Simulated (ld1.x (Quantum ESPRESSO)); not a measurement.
## Scattering properties, TM potential for Ra

- Element: radium
- Generator: ld1.x (Quantum ESPRESSO) 7.5
- Type: norm-conserving Troullier–Martins (Kleinman–Bylander form)
- Functional: PBE
- Relativity: scalar-relativistic
- Frozen core: [Rn]
- Valence charge: 2
- Reference configuration: 6d0 7s1 7p1
- Partial waves: 7s (bound): rc 3.50 bohr; 7p (bound): rc 3.70 bohr; 5f channel at -0.1 Ry: rc 3.90 bohr; 6d (bound, empty): rc 3.20 bohr
- Local potential: the d channel
- Core correction: a·sin(br)/r model core inside 3.00 bohr

The phase is arctan(r·u′/u) with u = r·R(r), unwrapped; energies in Ry, scanned from -2 to 5 Ry. A pole is an energy at which the radial function vanishes at the test radius. The pseudo phase is shifted by a multiple of π to meet the all-electron one at the reference energy, and phase errors are pseudo minus all-electron; the curves can meet again beyond the range given. Levels narrower than the energy grid can be missing from the lists of poles.

```tsv
channel	radius (bohr)	reference energy (Ry)	poles, all-electron	poles, pseudo	unbroken range about the reference energy with phases within 0.05 rad	phase error 1 Ry above the reference energy (rad)
s	4.23	-0.30	0.62, 4.37	-0.36, 0.67, 3.31	-0.3 to 1.7	+0.012
p	4.23	-0.12	-1.27, 1.51	0.04, 2.72	-0.8 to 0.0	-2.850
d	4.23	-0.16	0.22, 3.02	0.22, 2.86	below 1.1	-0.010
f	4.23	-0.10	0.28, 2.10	0.32, 2.87	below 0.1	+0.499
```

Note: ghost state, extra bound levels that the all-electron valence spectrum of the same l lacks: s at -5.1 eV. A true bound ghost makes a file unfit for plane-wave use.

Phases in the f channel:

```tsv
E (Ry)	all-electron	pseudo
-2.00	1.412	1.412
-1.76	1.403	1.403
-1.52	1.391	1.392
-1.28	1.378	1.378
-1.04	1.360	1.360
-0.80	1.336	1.337
-0.56	1.301	1.302
-0.32	1.241	1.242
-0.08	1.086	1.086
0.16	-0.818	-0.643
0.40	-1.746	-1.674
0.64	-1.992	-1.864
0.88	-2.531	-2.092
1.12	-3.862	-2.675
1.36	-4.391	-3.815
1.60	-4.563	-4.311
1.84	-4.650	-4.489
2.08	-4.708	-4.579
2.32	-4.756	-4.634
2.56	-4.804	-4.673
2.80	-4.864	-4.704
3.04	-4.957	-4.730
3.28	-5.171	-4.754
3.52	-6.060	-4.779
3.76	-7.299	-4.805
4.00	-7.589	-4.837
4.24	-7.696	-4.877
4.48	-7.753	-4.938
4.72	-7.790	-5.044
4.96	-7.818	-5.286
```

Run time: the run behind this needed 2.4 s of wall time on one thread (processor not recorded).
